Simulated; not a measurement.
Reactions of `CC=C(N)F`.

Isolated molecules relaxed with PBE0-D4/def2-TZVP; ΔE leaves out vibrations. CCSD(T)/CBS adds triple-zeta CCSD(T) − MP2 to the extrapolated MP2 energy (def2 sets, frozen cores). This one scheme is used for every species, atoms too. Double bonds are as drawn, so ΔE can hold a change between cis and trans. Open shells (•) are unrestricted, without spin–orbit coupling. Spin–orbit coupling would lower the free atoms: a little for C, F. Bonds to Se are less sure, by a few kJ/mol each and by 10 to 20 or more in all where they break to atoms, as the def2 sets lack core-valence functions. Scalar relativity is left out up to krypton. One conformer a species, not always the lowest.

| reaction | CCSD(T)/CBS(def2) (kJ/mol) |
| --- | --- |
| `C/C=C(\N)F` → `C/C=N/CF` | 20 |
| `C/C=C(\N)F` → 3 C• + F• + 6 H• + N• | 4365 |
| `C/C=C(\N)F` + `BO` → `BO/C(F)=C/C` + NH₃ | 22 |
| `C/C=C(\N)F` → `NC1(F)CC1` | ? |
| `C/C=C(\N)F` + H₂Se → `C/C=C(\F)[SeH]` + NH₃ | 3 |

**Question.** Fill in the missing values. (Best estimate.)

**Answer.** The calculation gave: `C/C=C(\N)F` → `NC1(F)CC1`: +32.4 kJ/mol.

Largest T1 diagnostic: 0.014, for `BO`.

Wall-clock times of runs on species here (3 to 12 atoms): PBE0-D4/def2-TZVP vibrational analysis (5 runs), 4.5 s to 3.2 min each; PBE0-D4/def2-TZVP relaxation (8 runs), 2.4 s to 1.7 min each. They ran on 2 to 4 threads of various AMD EPYC, Arm Neoverse and Intel Xeon processors (where recorded). Some hosts were shared, so the times are rough. The program was a development build.
